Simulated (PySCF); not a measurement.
PySCF was given this input:
```python
from pyscf import gto, scf

mol = gto.M(
    atom='''
O     0.318597    1.282346    0.055518
C     0.045989    0.030480   -0.005547
N     0.971309   -0.890866   -0.039247
C    -1.383354   -0.330034   -0.021039
H     0.728290   -1.872419   -0.084366
H    -1.960376    0.454212   -0.508311
H    -1.563605   -1.288230   -0.499661
H    -1.746483   -0.388630    1.008214
H     1.963033   -0.678155   -0.014999
H     1.255393    1.547845    0.089227
''',
    basis='pcseg-1',
    charge=1,
    spin=0,
    verbose=4,
)

mf = scf.RHF(mol)
mf.kernel()
mf.analyze()
```

Problem. What number of basis functions does HF/pcseg-1 (PySCF) give?

Solution. 86

Problem. Give the HOMO-LUMO gap at the level HF/pcseg-1.

Solution. 17.08 eV

Problem. What is the computed HOMO energy (HF/pcseg-1)?

Solution. -19.10 eV

Problem. Estimate the total energy that HF/pcseg-1 returns for this input.

Solution. -208.2667 Eh

Problem. Give the nuclear repulsion energy at the level HF/pcseg-1.

Solution. 131.3688 Eh
